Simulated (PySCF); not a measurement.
Bonds: Ta1-C2, Ta1-C3, Ta1-C4, Ta1-C5, Ta1-C6, Ta1-C12, Ta1-C16, Ta1-C20, Ta1-C24, C2-C3, C2-C6, C3-C4, C4-C5, C5-C6. C2 carries H7; C3 carries H8; C4 carries H9; C5 carries H10; C6 carries H11; C12 carries H13, H14, H15; C16 carries H17, H18, H19; C20 carries H21, H22, H23; C24 carries H25, H26, H27.

- PBE0-D3(BJ)/def2-SVP structure
- KT2/pcSseg-1 (def2-TZVP on Ta) with gauge-including orbitals
- program: PySCF 2.14
- gas phase, scalar relativity only through the core potential, one computed conformer, fast rotation and ring inversion assumed for equivalent nuclei

References, each an isolated molecule treated in the same way: TMS for ¹³C and ¹H.

```json
{"atoms": "H13/H14/H15/H17/H18/H19/H21/H22/H23/H25/H26/H27", "nucleus": "¹H", "count": "12", "δ (ppm)": "1.39"}
{"atoms": "H7/H8/H9/H10/H11", "nucleus": "¹H", "count": "5", "δ (ppm)": "6.11"}
{"atoms": "C2/C3/C4/C5/C6", "nucleus": "¹³C", "count": "5", "δ (ppm)": "?"}
{"atoms": "C12/C16/C20/C24", "nucleus": "¹³C", "count": "4", "δ (ppm)": "?"}
```

Q: Fill in the missing shifts.

A: 
- C2/C3/C4/C5/C6: 105.2 ppm, carbon bonded to 2 C, Ta, H
- C12/C16/C20/C24: 53.3 ppm, carbon bonded to Ta, 3 H

Ta is described by an effective core potential, so it has no shielding of its own here; spin–orbit effects on the atoms bonded to it, which can be large, are absent, and the values of these neighbours are rough. Shifts are as computed, not scaled to solution data. Of 1328 compounds with measured shifts, 309 miss one by over three times the rms of a fit or turn the order of signals round; such compounds aren't used in these exercises. Signals without a measured value on file couldn't be tested in this way.

Timing: the KT2/pcSseg-1 Ta:def2-TZVP NMR shielding run behind this (27 atoms in its input) took 50 s (wall time) on 2 threads of Intel Xeon 6975P-C, with a peak memory of 2.2 GiB. The host was shared, so the time is rough.
